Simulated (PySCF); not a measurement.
CF$_{2}$I, doublet, geometry from GFN2-xTB (core potentials on I), with bond 1-2 at 1.5 times its length.

PySCF was given this input:
```python
from pyscf import gto, scf, dft

mol = gto.M(
    atom='''
F    -2.27512673   -1.57856863   -0.26780003
C    -1.27115926    0.02973402    0.32225778
F    -1.89743270    1.11662875   -0.10056321
I     0.79562430   -0.01595949   -0.00732926
''',
    basis='def2-svp',
    ecp={'I': 'def2-svp'},
    spin=1,
    verbose=4,
)

mf = dft.UKS(mol)
mf.xc = 'pbe'
mf.kernel()
mo_i, mo_e, stable_i, stable_e = mf.stability(internal=True, external=False, return_status=True, nroots=6, tol=1e-6)
print('internally stable:', stable_i, ' externally stable:', stable_e)
if not stable_i:
    umf = mf.copy()
    umf.scf_summary = {}
    umf.kernel(umf.make_rdm1(mo_i, mf.mo_occ))
```

### Question
What is the computed Mulliken (on the basis functions themselves) charges in atom order (PBE/def2-SVP run with PySCF)?

### Answer
F1 -0.29, C2 0.16, F3 -0.04, I4 0.17

### Question
What total energy does PBE/def2-SVP give?

### Answer
-534.902800 Ha

### Question
Predict the dipole moment from PBE/def2-SVP.

### Answer
3.66 D

### Question
What nuclear repulsion energy does PBE/def2-SVP give?

### Answer
164.8077 Eh

These values belong to the state on which the SCF converged, which isn't shown to be the lowest.

### Question
Roughly what does it cost on one core?

### Answer
about 50 core-seconds (a rough figure).
